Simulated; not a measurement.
The numbers below are computed, except where a source is named.
Ionisation ladder of einsteinium, from Es LXVII to Es LXXXVIII. Each ion is in the ground configuration listed by NIST, and IE = E(next ion) - E(this ion). Level of theory: scalar-relativistic Kohn-Sham, LDA (Slater exchange, VWN5 correlation), spin-polarised, spherical densities, finite nucleus; open shells are filled with parallel spins first (spin-orbit coupling, left out, can overturn this in heavy ions); Fermi nuclear charge, rms radius 5.85 fm (estimated from 0.836 A^(1/3) + 0.57 fm) (a radial shooting solver on a logarithmic mesh with Libxc functionals).

| species | configuration | IE, Delta-SCF (eV) | -e(HOMO) (eV) | HOMO | <r> HOMO (bohr) | IE, NIST (eV) | kind | error (eV) |
|---|---|---|---|---|---|---|---|---|
| Es LXVII | [Ar] 3d10 4s2 4p3 | 4840.8 | 4802.9 | 4p up | 0.272 | 4700 | theory | +140.8 |
| Es LXVIII | [Ar] 3d10 4s2 4p2 | 4923.8 | 4886.1 | 4p up | 0.271 | 5260 | theory | -336.2 |
| Es LXIX | [Ar] 3d10 4s2 4p1 | 5005.7 | 4968.6 | 4p up | 0.270 | 5350 | theory | -344.3 |
| Es LXX | [Ar] 3d10 4s2 | 5624.7 | 5587.0 | 4s | 0.255 | 5600 | theory | +24.7 |
| Es LXXI | [Ar] 3d10 4s1 | 5719.0 | 5681.2 | 4s up | 0.254 | 5690 | theory | +29.0 |
| Es LXXII | [Ar] 3d10 | 9073.7 | 8987.3 | 3d | 0.122 | 8960 | theory | +113.7 |
| Es LXXIII | [Ar] 3d9 | 9260.0 | 9173.1 | 3d down | 0.121 | 9140 | theory | +120.0 |
| Es LXXIV | [Ar] 3d8 | 9447.2 | 9359.9 | 3d down | 0.121 | 9330 | theory | +117.2 |
| Es LXXV | [Ar] 3d7 | 9635.1 | 9547.5 | 3d down | 0.120 | 9530 | theory | +105.1 |
| Es LXXVI | [Ar] 3d6 | 9823.4 | 9735.7 | 3d down | 0.119 | 9720 | theory | +103.4 |
| Es LXXVII | [Ar] 3d5 | 10064.1 | 9973.4 | 3d up | 0.119 | 9910 | theory | +154.1 |
| Es LXXVIII | [Ar] 3d4 | 10258.6 | 10167.5 | 3d up | 0.118 | 10400 | theory | -141.4 |
| Es LXXIX | [Ar] 3d3 | 10454.0 | 10362.5 | 3d up | 0.117 | 10590 | theory | -136.0 |
| Es LXXX | [Ar] 3d2 | 10650.1 | 10558.2 | 3d up | 0.117 | 10810 | theory | -159.9 |
| Es LXXXI | [Ar] 3d1 | 10846.5 | 10754.5 | 3d up | 0.116 | 11010 | theory | -163.5 |
| Es LXXXII | [Ar] | 11952.5 | 11874.2 | 3p | 0.129 | 11570 | theory | +382.5 |
| Es LXXXIII | [Ne] 3s2 3p5 | 12127.5 | 12049.5 | 3p down | 0.128 | 11740 | theory | +387.5 |
| Es LXXXIV | [Ne] 3s2 3p4 | 12299.7 | 12223.0 | 3p down | 0.128 | 11930 | theory | +369.7 |
| Es LXXXV | [Ne] 3s2 3p3 | 12522.4 | 12441.1 | 3p up | 0.127 | 12110 | theory | +412.4 |
| Es LXXXVI | [Ne] 3s2 3p2 | 12700.3 | 12619.4 | 3p up | 0.127 | 13810 | theory | -1109.7 |
| Es LXXXVII | [Ne] 3s2 3p1 | 12875.5 | 12795.8 | 3p up | 0.127 | 14030 | theory | -1154.5 |
| Es LXXXVIII | [Ne] 3s2 | 14510.5 | 14435.1 | 3s | 0.123 | 14460 | theory | +50.5 |

Reference values: NIST Atomic Spectra Database (exp. = measured, semi-emp. = semi-empirical, theory = theoretical value adopted there). The ionisation energy per charge of the ion left behind rises most, in proportion, at Es LXXII ([Ar] 3d10), from 80.550 to 126.02 eV. Open shells are spherical and high-spin; term and fine-structure splittings are not resolved. Spin-orbit splitting is averaged out at the scalar-relativistic level.

Timing: 23 timed runs behind this took 0.1 to 0.18 s of wall time each (median 0.13 s), on one thread (processor not recorded).
